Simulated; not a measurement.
Results of a calculation; reference values are marked as such.
Fr IV, configuration [Kr] 4d10 4f14 5s2 5p5 5d10 6s2 6p5 (not the ground configuration).

Code: a radial shooting solver on a logarithmic mesh with Libxc functionals. Model: scalar-relativistic Kohn-Sham, r2SCAN, spin-polarised, spherical densities, finite nucleus; open shells are filled with parallel spins first (spin-orbit coupling, left out, can overturn this in heavy ions); meta-GGA in the generalised Kohn-Sham scheme; Fermi nuclear charge, rms radius 5.6951 fm.

Energy parts (Ry):
| part | energy |
|---|---|
| total | -48488.0787 |
| kinetic | 55781.2198 |
| electron-nucleus | -121531.8233 |
| Hartree | 18116.0928 |
| exchange-correlation | -853.5680 |

Orbitals (lengths in bohr, moments of r in powers of bohr):
orbital  occ.  eigenvalue (Ry)      <r>
1s up       1        -7457.824  0.01480
1s down     1        -7457.796  0.01480
2s up       1        -1369.207  0.06221
2s down     1        -1369.200  0.06221
2p up       3        -1158.091  0.05719
2p down     3        -1158.073  0.05719
3s up       1        -340.8979   0.1603
3s down     1        -340.8883   0.1603
3p up       3        -281.1612   0.1634
3p down     3        -281.1482   0.1634
3d up       5        -224.6201   0.1484
3d down     5        -224.6052   0.1484
4s up       1        -85.22464   0.3500
4s down     1        -85.19866   0.3500
4p up       3        -65.58970   0.3746
4p down     3        -65.56562   0.3746
4d up       5        -44.17881   0.3910
4d down     5        -44.15149   0.3909
4f up       7        -20.97869   0.3968
4f down     7        -20.94657   0.3964
5s up       1        -19.31401   0.7483
5s down     1        -19.17377   0.7485
5p up       3        -13.46185   0.8409
5p down     2        -13.33127   0.8421
5d up       5         -6.88754    1.011
5d down     5         -6.78344    1.013
6s up       1         -4.31196    1.681
6s down     1         -4.23271    1.681
6p up       3         -2.90742    2.010
6p down     2         -2.82607    2.017

The highest occupied level is 6p down at -38.451 eV. Spin moment in Bohr magnetons: 2. The spin density at the nucleus is -1.981 e/bohr^3 (1s -8.995, 2s 3.877, 3s 6.677, 4s 8.651, 5s -4.680, 6s -7.512). The electron density at the nucleus is 4.457e+06 e/bohr^3 (large components only).

Timing: the calculation behind this took 0.28 s on one thread (processor not recorded).
